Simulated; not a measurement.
Gd2+, configuration [Xe] 4f7 6p1 (not the ground configuration).

Method: Dirac Kohn-Sham, PBE, spin-unpolarised, spherical densities, finite nucleus; open shells are shared between the two j in proportion to 2j + 1; Fermi nuclear charge, rms radius 5.1569 fm; computed with a radial shooting solver on a logarithmic mesh with Libxc functionals.

Energy parts (eV):
total: -306899.73
kinetic: 334616.84
electron-nucleus: -752789.41
Hartree: 118056.60
exchange-correlation: -6783.76

Orbitals (lengths in bohr, moments of r in powers of bohr; r(90%) holds 90 % of the orbital's charge):
| orbital | occ. | eigenvalue (eV) | <r> | r(90%) | <r^2> | small-component weight |
|---|---|---|---|---|---|---|
| 1s1/2 | 2 | -50060.04 | 0.02191 | 0.0396 | 0.0006550 | 5.68e-02 |
| 2s1/2 | 2 | -8276.441 | 0.09275 | 0.144 | 0.01022 | 1.26e-02 |
| 2p1/2 | 2 | -7860.277 | 0.07746 | 0.128 | 0.007417 | 1.26e-02 |
| 2p3/2 | 4 | -7164.440 | 0.08430 | 0.137 | 0.008652 | 1.17e-02 |
| 3s1/2 | 2 | -1848.476 | 0.2440 | 0.358 | 0.06815 | 3.98e-03 |
| 3p1/2 | 2 | -1668.013 | 0.2336 | 0.351 | 0.06348 | 3.92e-03 |
| 3p3/2 | 4 | -1525.268 | 0.2467 | 0.369 | 0.07055 | 3.66e-03 |
| 3d3/2 | 4 | -1213.494 | 0.2187 | 0.341 | 0.05633 | 3.54e-03 |
| 3d5/2 | 6 | -1182.395 | 0.2228 | 0.347 | 0.05831 | 3.47e-03 |
| 4s1/2 | 2 | -386.3929 | 0.5528 | 0.794 | 0.3451 | 1.26e-03 |
| 4p1/2 | 2 | -316.1102 | 0.5648 | 0.822 | 0.3631 | 1.19e-03 |
| 4p3/2 | 4 | -284.3499 | 0.5943 | 0.864 | 0.4017 | 1.10e-03 |
| 4d3/2 | 4 | -168.5304 | 0.6301 | 0.947 | 0.4607 | 9.32e-04 |
| 4d5/2 | 6 | -162.7886 | 0.6405 | 0.962 | 0.4760 | 9.07e-04 |
| 5s1/2 | 2 | -67.2192 | 1.326 | 1.90 | 1.974 | 2.73e-04 |
| 5p1/2 | 2 | -47.6964 | 1.475 | 2.15 | 2.462 | 2.20e-04 |
| 5p3/2 | 4 | -43.2159 | 1.562 | 2.28 | 2.761 | 1.98e-04 |
| 4f5/2 | 3 | -26.6957 | 0.8486 | 1.45 | 0.9331 | 5.40e-04 |
| 4f7/2 | 4 | -25.9349 | 0.8599 | 1.47 | 0.9601 | 5.30e-04 |
| 5d3/2 | 0 | -18.1134 | 2.235 | 3.42 | 5.808 | 9.64e-05 |
| 5d5/2 | 0 | -17.7075 | 2.279 | 3.49 | 6.036 | 9.28e-05 |
| 6s1/2 | 0 | -16.8544 | 3.318 | 4.74 | 12.29 | 4.92e-05 |
| 6p1/2 | 0.333333 | -12.7521 | 3.895 | 5.56 | 16.92 | 3.62e-05 |
| 6p3/2 | 0.666667 | -12.1454 | 4.065 | 5.79 | 18.41 | 3.37e-05 |
| 5f5/2 | 0 | -5.4098 | 5.752 | 8.45 | 37.27 | 1.37e-05 |
| 5f7/2 | 0 | -5.4010 | 5.765 | 8.46 | 37.43 | 1.39e-05 |

The highest occupied level is 6p3/2 at -12.145 eV. The configuration is held as typed, so some empty levels lie below it. The density falls to 0.001 e/bohr^3 at r = 4.58 bohr. Summed over all electrons, <r^2> = 53.38 bohr^2, which gives a Langevin (diamagnetic) susceptibility term of -42.3 x 10^-6 cm^3/mol. The electron density at the nucleus is 6.285e+05 e/bohr^3.

The run behind this needed 0.18 s of wall time on one thread (processor not recorded).
